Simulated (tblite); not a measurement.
Q: What does the GFN2-xTB structure of `C#C[Si]([SiH3])([SiH3])[SiH2]O` look like in three dimensions?

A: 
```
atom  x, y, z in Å
C1     2.0792    1.3947   -1.5775
C2     1.1745    0.9178   -0.9409
Si3   -0.1999    0.1348    0.0519
Si4   -1.2032    1.9033    1.1898
Si5   -1.5671   -0.8514   -1.5705
Si6    0.8918   -1.3976    1.4322
O7     1.8178   -2.3820    0.5209
H8     2.8608    1.8254   -2.1369
H9    -0.2991    2.6187    2.0920
H10   -2.3127    1.4108    2.0130
H11   -1.7674    2.9016    0.2806
H12   -2.1685    0.1234   -2.4848
H13   -2.6786   -1.5628   -0.9283
H14   -0.8690   -1.8312   -2.4066
H15    0.0179   -2.3824    2.0619
H16    1.7325   -0.7703    2.4613
H17    2.4839   -2.0408   -0.0678
```

Orientation and origin are arbitrary. Atoms count from 1 in this order. Si4 (SiH3 silicon) is distorted tetrahedral (angles from 106.6° to 114.0°). Si6 (oxygen-bound silicon) is distorted tetrahedral (angles from 100.0° to 114.7°). Si3 (four-coordinate silicon) is distorted tetrahedral (angles from 103.8° to 114.3°).

Bonds between heavy atoms (Å): C1≡C2 1.205, C2–Si3 1.867, Si3–Si4 2.330, Si3–Si5 2.340, Si3–Si6 2.334, Si6–O7 1.630.

The geometry is computed with GFN2-xTB (gas phase).

Point group: C1 (no symmetry element, even within 0.4 Å). Its GFN2-xTB frequencies are all real (lowest 19 cm⁻¹). The numbers are those of one conformer (C2–Si3–Si6–O7 -54°, Si3–Si6–O7–H 56°).

Wall time of the runs with 17 atoms in the input: GFN2-xTB geometry optimisation, 0.91 s; GFN2-xTB harmonic vibrations run, 0.92 s. They ran on one thread of Arm Neoverse V1. This isn't a like-for-like benchmark. The hosts were shared, so the times are rough.
